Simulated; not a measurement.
Input for the program: U-B3LYP/cc-pVTZ on CH7BO (SMILES B.CO), a point of a bond scan (R = 1.631 Å).

Input:
```yaml
crystal:
  periodic: [false, false, false]
  atoms:
    - {symbol: B, position_ang: [-1.28611988, -0.28226330, -0.59952061]}
    - {symbol: H, position_ang: [-1.85667959, -0.91642310, 0.79059572]}
    - {symbol: H, position_ang: [-1.57222308, 0.87008854, -0.78464485]}
    - {symbol: H, position_ang: [-1.36847053, -1.00157758, -1.55995354]}
    - {symbol: C, position_ang: [0.79499323, 0.50931262, 0.81305449]}
    - {symbol: O, position_ang: [0.36802072, -0.21634537, -0.36034185]}
    - {symbol: H, position_ang: [0.34598128, 0.07549343, 1.70621179]}
    - {symbol: H, position_ang: [0.43840375, 1.52556409, 0.67830031]}
    - {symbol: H, position_ang: [1.88229508, 0.49119923, 0.86493252]}
    - {symbol: H, position_ang: [0.69924440, -1.12255278, -0.33303041]}
basis:
  gaussian:
    orbitals: cc-pVTZ
hamiltonian:
  xc: {name: B3LYP}
magnetization: {spin_polarized: true, initial_magnetization: 0}
```

Output:

```
WARN dft: RAYON_NUM_THREADS=1 ignored (pool sized by the plan → 1); use --threads N
Functional definition: B3LYP
integrals: 0.07 GiB planned
963 factors; their error is unknown
mean field: 0.95 GiB planned
mean field evaluation 1: about -3870.0626 eV, gradient 3.2e1 eV
mean field evaluation 2: about -3868.2113 eV, gradient 3.9e1 eV
mean field evaluation 4: about -3874.6072 eV, gradient 2.0e0 eV
mean field evaluation 8: about -3874.6217 eV, gradient 7.4e-2 eV
mean field evaluation 16: about -3874.6051 eV, gradient 1.1e-5 eV
mean field -3874.60508597 eV, -142.3891106077 hartree, gradient 1.1e-5 eV, S^2 0.000000; 0 other end points of the search recorded, 0 dependent functions left out
reference -3874.60532580 eV, -142.3891194214 hartree; 13, 13 occupied and 175, 175 virtual orbitals, 963 factors
Total energy: -3874.60532580 eV, -142.3891194214 hartree
```

The calculation finished and met its thresholds.

Cost: very roughly 4 core-seconds.
